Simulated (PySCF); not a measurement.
Highest occupied level (eV) of eight silicon and germanium compounds: PBE beside M06-2X, computed with PySCF for isolated molecules in the bases named; differences from unrounded values. The eight are the first of their class met in an unordered collection, after screening for sound electronic states; none was chosen by its value. Each molecule has one DFT geometry for both levels.

```tsv
molecule	basis	M06-2X	PBE	difference
CH6GeO2Si, SMILES [SiH2]1[O][GeH]([CH3])[O]1	def2-TZVP	-9.52	-6.71	2.81
oxadisiletane (CH6OSi2), SMILES C1O[SiH2][SiH2]1	def2-TZVP	-8.71	-6.52	2.19
N,N-disilylpropan-2-amine (C3H13NSi2), SMILES C(N([SiH3])[SiH3])(C)C	def2-TZVP	-8.18	-5.66	2.52
C3H10OSi2, SMILES C[Si@@H]1[C@@H](OC1)[SiH3]	def2-TZVP	-8.37	-5.53	2.84
CH₆ClFOSi₂, SMILES O[C@H]([SiH3])[Si@@H](F)Cl	def2-TZVP	-9.10	-6.27	2.83
C₂H₄ClFSi, SMILES C=C[Si@H](F)Cl	def2-TZVP	-9.75	-7.37	2.38
C₂H₇ClOSi, SMILES OCC[SiH2]Cl	def2-TZVP	-9.54	-6.65	2.89
F₂H₄SSi₂, SMILES [SiH3]S[SiH](F)F	def2-TZVP	-9.23	-6.86	2.37
```

PBE lies below M06-2X in 0 and above it in 8 of the eight; the mean signed difference is 2.60 and the largest 2.89 eV.
